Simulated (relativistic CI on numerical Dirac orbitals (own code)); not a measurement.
# Pu⁴⁺: computed level list

Computed by Dirac-Coulomb-Breit CI, orbitals from a KLI potential per configuration, model QED (radiative potential, 1s self-energy scaled to tabulated hydrogen-like ionisation energies), valence Slater integrals scaled by 0.85, P86 correlation energy added to each configuration (own radial code, finite nucleus).

CI space (outside the closed core [Xe] 4f14 5d10 6s2): 5f4.6p6, 5f3.6p6.6d, 5f3.6p6.7s, 5f3.6p6.5g, 5f3.6p6.7d, 5f3.6p6.8s, 5f2.6p6.6d.6f, 5f4.6p5.7s, 5f2.6p6.6d.7p, 5f3.6p6.9s, 5f2.6p6.7s.7p, 5f2.6p6.7s2, 5f.6p6.6d.7s2, 5f.6p6.5g.7s2, 5f.6p6.7s2.7d, 5f.6p6.7s2.8s. Double excitations out of closed p, d and f shells are left out; levels of such configurations are missing from the list, as are those of other unlisted configurations, and high levels can miss mixing partners.

The lowest level is 5f4.6p6 5I_4, with 83 % of that term; Hund's rules for 5f4.6p6 give 5I with J = 4, in agreement.

```csv
No.,Configuration,Term,J,E (eV),%,Next component (%),Landé g,Lifetime (s)
1,5f4.6p6,5I,4,0.0000,83,15 3H,0.637,
2,5f4.6p6,5I,5,0.5618,92,8 3H,0.910,1.95e-01
3,5f4.6p6,5I,6,1.0571,89,7 3K,1.058,2.33e-01
4,5f4.6p6,5I,7,1.4677,75,19 3K,1.136,5.03e-01
5,5f4.6p6,5F,2,1.4782,42,20 3D,0.975,2.18e+02
6,5f4.6p6,5F,1,1.6555,80,18 3D,0.113,6.30e+00
7,5f4.6p6,3G,4,1.7847,29,19 3H,1.028,7.34e-02
8,5f4.6p6,5I,8,1.8134,57,30 3K,1.176,1.52e+00
9,5f4.6p6,5F,3,1.9556,67,16 3G,1.152,4.60e-01
10,5f4.6p6,5G,2,2.1197,54,24 5F,0.617,7.41e-01
11,5f4.6p6,5S,2,2.1559,59,22 3P,1.636,5.41e-01
12,5f4.6p6,5G,3,2.2289,55,25 3G,0.929,1.90e-01
13,5f4.6p6,3K,6,2.2644,86,8 5I,0.884,5.69e-02
14,5f4.6p6,3L,7,2.4360,52,25 3K,0.973,7.14e-02
15,5f4.6p6,5F,5,2.4757,34,30 3G,1.222,1.19e-01
16,5f4.6p6,5F,4,2.5447,69,14 3H,1.225,8.04e-02
17,5f4.6p6,3M,8,2.6490,38,25 5I,1.026,1.12e-01
18,5f4.6p6,5G,4,2.9639,67,23 3H,1.050,4.46e-02
19,5f4.6p6,3D,2,3.0187,28,26 5F,1.153,5.21e-02
20,5f4.6p6,3G,3,3.0455,54,29 5G,0.874,6.34e-02
21,5f4.6p6,5F,5,3.0648,50,23 3H,1.255,9.01e-02
22,5f4.6p6,3P,1,3.2531,57,28 3D,1.018,6.37e-02
23,5f4.6p6,1D,2,3.3555,36,36 3F,1.054,6.47e-02
24,5f4.6p6,3P,0,3.4223,67,32 5D,,1.38e+00
25,5f4.6p6,3L,8,3.4252,61,27 1L,1.002,1.29e-01
26,5f4.6p6,5G,5,3.4538,55,23 3H,1.123,8.86e-02
27,5f4.6p6,3M,9,3.4838,59,41 3L,1.051,1.14e-01
28,5f4.6p6,3K,7,3.5015,52,40 3L,0.971,3.32e-02
29,5f4.6p6,3I,5,3.5114,41,25 3H,0.953,5.77e-02
30,5f4.6p6,3D,3,3.5344,53,25 3F,1.259,1.18e-01
31,5f4.6p6,5G,6,3.5444,53,34 3H,1.236,9.56e-02
32,5f4.6p6,3F,4,3.5511,55,12 1G,1.198,6.23e-02
33,5f4.6p6,3P,0,3.6319,54,45 5D,,2.65e-01
34,5f4.6p6,3M,8,3.6783,36,36 3K,1.039,4.43e-02
35,5f4.6p6,3I,6,3.8004,41,34 3H,1.133,2.56e-01
36,5f4.6p6,3F,2,3.8054,55,18 5G,0.715,2.92e-02
37,5f4.6p6,5D,1,3.8157,84,15 3P,1.492,4.07e-01
38,5f4.6p6,3G,4,3.9338,51,19 3H,1.045,3.86e-02
39,5f4.6p6,3I,7,4.0746,70,22 1K,1.099,9.55e-02
40,5f4.6p6,3H,6,4.1103,46,23 3I,1.115,5.02e-02
41,5f4.6p6,5D,2,4.1287,77,13 3P,1.460,1.83e-01
42,5f4.6p6,3F,4,4.1347,32,24 3G,1.114,1.37e-01
43,5f4.6p6,3M,10,4.1938,88,12 1N,1.087,4.23e-01
44,5f4.6p6,3F,3,4.3165,40,24 3D,1.230,4.61e-02
45,5f4.6p6,3D,1,4.3588,53,38 3P,0.872,3.23e-02
46,5f4.6p6,3L,9,4.4122,59,41 3M,1.070,8.16e-02
47,5f4.6p6,3F,2,4.4318,39,32 3P,1.150,3.96e-02
48,5f4.6p6,3G,5,4.4381,44,18 1H,1.123,4.48e-02
49,5f4.6p6,3F,3,4.4914,48,43 5D,1.265,8.44e-02
50,5f4.6p6,5D,4,4.6054,43,34 3H,1.165,6.93e-02
51,5f4.6p6,1I,6,4.6201,32,32 3H,1.056,5.95e-02
52,5f4.6p6,3F,3,4.6641,67,13 3D,1.105,4.45e-02
53,5f4.6p6,3H,5,4.7926,73,17 3G,1.061,1.09e-01
54,5f4.6p6,1L,8,4.9520,39,31 3K,1.032,2.62e-02
55,5f4.6p6,1G,4,4.9530,51,26 3F,1.035,4.08e-02
56,5f4.6p6,3G,5,5.1527,52,22 3H,1.098,3.10e-02
57,5f4.6p6,3G,3,5.1835,66,21 3F,0.899,5.83e-02
58,5f4.6p6,3G,4,5.2181,51,33 3F,1.092,5.47e-02
59,5f4.6p6,3K,6,5.2316,57,15 3I,0.947,1.69e-01
60,5f4.6p6,1K,7,5.2463,65,26 3I,1.034,4.94e-02
61,5f4.6p6,1D,2,5.3215,54,24 3D,1.011,3.05e-02
62,5f4.6p6,3H,4,5.3538,61,25 1G,0.908,5.36e-02
63,5f4.6p6,3H,6,5.4535,49,38 1I,1.088,5.49e-02
64,5f4.6p6,3F,2,5.5006,64,28 1D,0.809,7.15e-02
65,5f4.6p6,3K,8,5.5561,55,45 1L,1.068,1.73e-01
66,5f4.6p6,3F,4,5.5808,42,26 3H,1.133,3.22e-02
67,5f4.6p6,3K,7,5.6393,78,16 3I,1.036,1.55e-01
68,5f4.6p6,1N,10,5.6640,88,12 3M,1.012,6.15e-02
69,5f4.6p6,3P,0,5.6838,64,22 5D,,1.99e-02
70,5f4.6p6,3H,5,5.6936,48,40 3I,0.968,3.79e-02
```

Energies count from the lowest computed level; lifetimes are radiative, by E1, M1, E2 decay to levels of this space only.

The mean weight of the leading LS term, summed over parents, in these 70 levels is 57 %, and that of the leading jj configuration (from the same eigenvectors) 66 %.

At this charge configurations can still be misplaced by up to about 7 % of their energy. Levels and lines within the n = 5 or 6 shells can be off by up to 10 % or somewhat more, and those that change n by about 2 %, since core polarisation is missing.

LS names give the leading component of a level, which can be under half, so a name can repeat, a term be missing and a line seem to break the LS rules.

The run behind this needed 6.6 s of wall time on one thread of Arm Neoverse V2. The host was shared with other jobs.
